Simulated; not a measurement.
Computed with an electronic-structure code on PBE0-D4/def2-TZVP structures; ΔE is electronic, products minus reactants. CCSD(T)/CBS adds triple-zeta CCSD(T) − MP2 to the extrapolated MP2 energy (def2 sets, frozen cores). This one scheme is used for every species. DFT in def2-TZVPP. Each species was taken in one conformer, which may not be the lowest.

`C[SiH2]SP` + `B1N[SiH2]1` → `C[SiH2]B1N[SiH2]1` + `PS`  (formal exchange of groups at the Si–S bond)

Is it downhill or uphill in electronic energy at CCSD(T)/CBS, and by how much? (Estimate.)

The calculation gave: Uphill: ΔE = +68.5 kJ/mol.

What do these levels give: PBE-D4, r2SCAN-D4, ωB97X-V, ωB97M-V, PBE, r2SCAN, PBE0, MP2/def2-TZVPP, SCS-MP2/def2-TZVPP, CCSD(T)/def2-TZVPP, HF/def2-QZVPP, MP2/CBS(def2)? (Estimate.)

The calculation gave: PBE-D4 60.9, r2SCAN-D4 66.7, ωB97X-V 66.7, ωB97M-V 70.9, PBE 57.9, r2SCAN 66.4, PBE0 62.0, MP2/def2-TZVPP 73.5, SCS-MP2/def2-TZVPP 70.1, CCSD(T)/def2-TZVPP 63.8, HF/def2-QZVPP 70.3, MP2/CBS(def2) 78.1 kJ/mol.

Largest T1 diagnostic among the species: 0.014.

The D4 term adds +5.2 kJ/mol with B3LYP and +2.4 kJ/mol with PBE0; it sums over pairs of atoms, weighted by their polarisabilities, and B3LYP, whose exchange is more repulsive, gets the larger term. From PBE to PBE0 (25 % exact exchange), in def2-TZVPP and without D4, ΔE moves by +4.1 kJ/mol.

B3LYP here is the variant with VWN-RPA as its local correlation; programs differ in this.

Wall times of runs on species here (5 to 13 atoms): PBE-D4/def2-TZVPP single point (4 runs), 0.95 to 3.2 s each; wB97X-V/def2-TZVPP single point (4 runs), 3.1 to 11 s each; MP2/def2-QZVPP single point (3 runs), 8.5 to 39 s each; CCSD(T)/def2-TZVPP single point (4 runs), 4.2 s to 3.6 min each. They ran on 2 to 4 threads of Arm Neoverse V1 or Arm Neoverse V2. The hosts were shared with other jobs. The program was a development build.
